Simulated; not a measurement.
Ionisation ladder of caesium, from Cs to Cs8+. Each ion is in the ground configuration listed by NIST, and IE = E(next ion) - E(this ion). Calculated with a radial shooting solver on a logarithmic mesh with Libxc functionals: scalar-relativistic Kohn-Sham, LDA (Slater exchange, Perdew-Wang correlation), spin-polarised, spherical densities, point nucleus; open shells are filled with parallel spins first (spin-orbit coupling, left out, can overturn this in heavy ions).

| species | configuration | E (hartree) | IE, Delta-SCF (eV) | -e(HOMO) (eV) | HOMO | IE, NIST (eV) | kind | error (eV) |
|---|---|---|---|---|---|---|---|---|
| Cs | [Xe] 6s1 | -7780.8377 | 4.109 | 2.387 | 6s up | 3.894 | exp. | +0.216 |
| Cs+ | [Xe] | -7780.6867 | 23.659 | 18.829 | 5p | 23.157 | exp. | +0.501 |
| Cs2+ | [Kr] 4d10 5s2 5p5 | -7779.8173 | 33.731 | 28.611 | 5p down | 33.195 | semi-emp. | +0.536 |
| Cs3+ | [Kr] 4d10 5s2 5p4 | -7778.5777 | 44.265 | 38.950 | 5p down | 43 | theory | +1.265 |
| Cs4+ | [Kr] 4d10 5s2 5p3 | -7776.9510 | 58.055 | 52.240 | 5p up | 56 | theory | +2.055 |
| Cs5+ | [Kr] 4d10 5s2 5p2 | -7774.8175 | 69.958 | 63.971 | 5p up | 69 | theory | +0.858 |
| Cs6+ | [Kr] 4d10 5s2 5p1 | -7772.2466 | 82.106 | 76.030 | 5p up | 83 | theory | -0.794 |
| Cs7+ | [Kr] 4d10 5s2 | -7769.2293 | 112.06 | 105.33 | 5s | 110 | semi-emp. | +2.0 |
| Cs8+ | [Kr] 4d10 5s1 | -7765.1113 | 127.27 | 120.42 | 5s up | 125.6 | semi-emp. | +1.7 |

Reference values: NIST Atomic Spectra Database (exp. = measured, semi-emp. = semi-empirical, theory = theoretical value adopted there). Errors are taken from the NIST values before rounding. The ionisation energy per charge of the ion left behind rises most, in proportion, at Cs+ ([Xe]), from 4.109 to 11.829 eV. Against the entries that are not theoretical the mean signed error is +2.5 % and the largest +5.5 %. Open shells are spherical and high-spin; term and fine-structure splittings are not resolved. Spin-orbit splitting is averaged out at the scalar-relativistic level.

Run times: 10 timed runs behind this needed 0.2 to 3.6 s of wall time each (median 0.24 s), on one thread (processor not recorded).
